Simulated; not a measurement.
Reactions of CH7BN2Si (`NBC1N[SiH2]1`).

Program: an electronic-structure code. Geometries: PBE0-D4/def2-TZVP. ΔE: electronic, gas phase. CCSD(T)/CBS is the MP2 limit (def2-TZVPP, def2-QZVPP) plus CCSD(T) − MP2 in def2-TZVPP, frozen cores. This one scheme is used for every species. DFT in def2-TZVPP. One conformer a species, not always the lowest.

| reaction | HF/CBS(def2) (kcal/mol) | ωB97X-V (kcal/mol) | B2PLYP (kcal/mol) | MP2/CBS(def2) (kcal/mol) |
| --- | --- | --- | --- | --- |
| `NBC1N[SiH2]1` + `[CH3][AlH2]` → `[CH3][AlH][BH]N` + `C1N[SiH2]1` | 13.3 | 12.1 | 12.6 | 14.3 |
| `NBC1N[SiH2]1` + H–F → `FC1N[SiH2]1` + `BN` | 14.1 | 16.5 | 17.7 | 24.4 |
| `NBC1N[SiH2]1` + `OCF` → `NBOCF` + `C1N[SiH2]1` | -27.4 | -23.5 | -23.9 | -22.1 |
| `NBC1N[SiH2]1` + H–F → `NBF` + `C1N[SiH2]1` | -35.4 | -29.6 | -30.4 | -26.0 |
| `NBC1N[SiH2]1` + `N=C[SiH3]` → `N=CBN` + `[SiH3]C1N[SiH2]1` | -1.1 | -1.4 | -1.4 | -1.7 |
| `NBC1N[SiH2]1` + H₂O → `NBO` + `C1N[SiH2]1` | -28.7 | -24.6 | -25.2 | -22.0 |
| `NBC1N[SiH2]1` + `NC=O` → `NBNC=O` + `C1N[SiH2]1` | -17.9 | -14.9 | -15.2 | -14.1 |

Problem. Give the CCSD(T)/CBS values in the same order. (Estimate.)

Solution. Computed: 12.4, 21.8, -22.4, -27.0, -1.6, -22.5, -14.6 kcal/mol.

Largest T1 diagnostic: 0.016, for `NC=O`.

Wall times of runs on species here (2 to 12 atoms): PBE0-D4/def2-TZVPP single point (17 runs), 0.15 to 6 s each; PBE0-D4/def2-TZVP vibrational analysis (15 runs), 0.8 s to 4.6 min each. They ran on 2 to 4 threads of various AMD EPYC and Arm Neoverse processors (where recorded). Some hosts were shared, so the times are rough. The program was a development build.
